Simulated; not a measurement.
`C[O][Ga]([SH])[O]C` + CH₃OH → `C[O][Ga]([O]C)[O]C` + H₂S  (ligand exchange at a Ga–S bond)

Program: an electronic-structure code. Geometries: PBE0-D4/def2-TZVP. ΔE: electronic, gas phase. CBS: MP2 limit from def2 TZ/QZ plus the TZ coupled-cluster correction, frozen cores. This one scheme is used for every species. Functionals use def2-TZVPP. B3LYP here is the variant with VWN-RPA as its local correlation; programs differ in this. For Ga outer-core shells are correlated without core-valence functions, which leaves a few kJ/mol of doubt a bond. Scalar relativity is left out up to krypton. One conformer a species, not always the lowest.

(1) Is it downhill or uphill in electronic energy at CCSD(T)/CBS, and by how much? (Best estimate.)

(2) What do these levels give: B3LYP-D4, r2SCAN, B3LYP, CCSD/def2-TZVPP, CCSD(T)/def2-TZVPP, HF/def2-QZVPP? (An estimate is asked.)

Largest T1 diagnostic among the species: 0.014.

## Answers

(1) The program gave: Uphill: ΔE = +41.8 kJ/mol.

(2) The program gave: B3LYP-D4 40.9, r2SCAN 44.8, B3LYP 41.0, CCSD/def2-TZVPP 35.8, CCSD(T)/def2-TZVPP 36.6, HF/def2-QZVPP 36.4 kJ/mol.

Wall times of runs on species here: CCSD(T)/def2-QZVPP single point (2 runs), 8 to 87 s each. They ran on 2 threads (processor not recorded). Development build of the program.
